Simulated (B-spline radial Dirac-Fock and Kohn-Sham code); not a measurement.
Calculated with a radial finite-basis atomic code, using independent-particle rates on relativistic LDA orbitals of the hole state (multipoles up to L = 3, Coulomb Auger matrix elements, transition energies from Dirac-Fock). Free neutral atoms.

Q: Order these holes by natural width, smallest first.
A. Co L3 (2p3/2)
B. Tm K (1s)
C. Fl M4 (3d3/2)
D. Te L3 (2p3/2)
E. La L2 (2p1/2)

A: A (0.483 eV), D (2.63 eV), E (3.39 eV), C (7.00 eV), B (29.3 eV).
